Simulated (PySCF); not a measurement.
H$_{5}$ClGaN, singlet, at a GFN2-xTB geometry (such geometries of metal compounds can be far from the true shape).

Input for PySCF:
```python
from pyscf import gto, scf, dft, tdscf

mol = gto.Mole()
mol.atom = '''
    Ga   -0.371945   -0.398094    0.293021
    H     0.202844   -1.422217    1.306234
    H    -1.845003   -0.584732   -0.155397
    Cl    0.382334    1.539885    0.346647
    N     0.616155   -1.149985   -1.522194
    H     0.357048   -0.572219   -2.321863
    H     0.373848   -2.115765   -1.736078
    H     1.628787   -1.092308   -1.414171
'''
mol.basis = '6-31g'
mol.charge = 0
mol.spin = 0
mol.verbose = 4
mol.build()

mf = dft.RKS(mol)
mf.xc = 'pbe0'
mf.kernel()
td = mf.TDA()
td.nstates = 15
td.kernel()
td.analyze()
```

### Question
What does this run give for the nuclear repulsion energy, number of basis functions, total energy, HOMO-LUMO gap, lowest excitation energy found?

### Answer

- nuclear repulsion energy: 273.4043 Eh
- number of basis functions: 59
- total energy: -2442.0107 Eh
- HOMO-LUMO gap: 7.35 eV
- lowest excitation energy found: 6.17 eV

### Question
Roughly what does it cost on one core?

### Answer
about 21 core-seconds (a rough figure).
